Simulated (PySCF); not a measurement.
**[Y(ox)]+ at several levels of theory**

Computed with PySCF 2.14.0 (density fitting, no spin-orbit coupling) at the geometry relaxed with PBE0:

```xyz
7
[Y(ox)]+ (singlet)
Y     0.0000    0.0000   -1.1976
O     1.2506    0.0000    0.3299
O    -1.2506    0.0000    0.3299
C     0.7845    0.0000    1.6223
C    -0.7845    0.0000    1.6223
O     1.4500    0.0000    2.5919
O    -1.4500    0.0000    2.5919
```

```json
{"level": "PBE0", "basis": "Y def2-SVP with ECP28, O def2-SVP, C def2-SVP", "state": "singlet", "HOMO (eV)": "-12.15", "gap (eV)": "4.09", "charge on Y1 (e)": "1.44", "dipole about the centre of mass (D)": "13.12", "largest force component (eV/Å)": "0.02"}
{"level": "r2SCAN", "basis": "the same", "state": "singlet", "HOMO (eV)": "-10.96", "gap (eV)": "2.75", "charge on Y1 (e)": "1.42", "dipole about the centre of mass (D)": "12.85", "largest force component (eV/Å)": "0.48"}
{"level": "PBE0", "basis": "Y def2-TZVP with ECP28, O def2-TZVP, C def2-TZVP", "state": "singlet", "HOMO (eV)": "-12.15", "gap (eV)": "4.09", "charge on Y1 (e)": "1.61", "dipole about the centre of mass (D)": "13.35", "largest force component (eV/Å)": "0.38"}
```

Charges are Mulliken's, which hang on the basis. The relaxation used the grid (50, 194), these runs (75, 302) or, all-electron (x2c bases, spin-free X2C Hamiltonian), (99, 590).

Task: What does TPSSh with Y def2-SVP with ECP28, O def2-SVP, C def2-SVP give here?

Result: state singlet, HOMO (eV) -11.30, gap (eV) 3.03, charge on Y1 (e) 1.41, dipole about the centre of mass (D) 12.73, largest force component (eV/Å) 0.60. Time: 17 s on 2 threads of Arm Neoverse V2 (shared host), from an already converged density.

In the first row's basis the gap widens with exact exchange: 2.8 eV for r2SCAN (none); 3.0 to 4.1 eV for TPSSh, PBE0 (a fixed share).
